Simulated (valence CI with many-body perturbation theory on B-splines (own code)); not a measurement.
## Which ion has this spectrum?

A relativistic CI+MBPT calculation for an atom or ion with 81 electrons gives these levels (cm⁻¹):

```csv
J,Parity,E,g
9/2,odd,0.0,0.81
3/2,odd,24803,0.79
5/2,odd,40428,0.79
7/2,even,47968,0.70
11/2,odd,49546,0.98
9/2,even,57023,0.98
3/2,even,63548,0.51
9/2,odd,63843,1.00
5/2,even,70385,1.05
13/2,odd,71831,1.02
5/2,odd,72045,0.99
3/2,odd,72500,1.31
7/2,odd,74357,1.00
7/2,odd,84200,1.07
```

The energies are calculated, and their last digits are not significant.

Q: Which is it?
A. Hs27+
B. Rg30+
C. Cn31+
D. Mt28+

A: D. Mt28+, ground level (5f5/2^3) J=9/2.

Run time: the run behind this took 81 s on one thread of Intel Xeon at 2.3 GHz. The host was shared with other jobs.
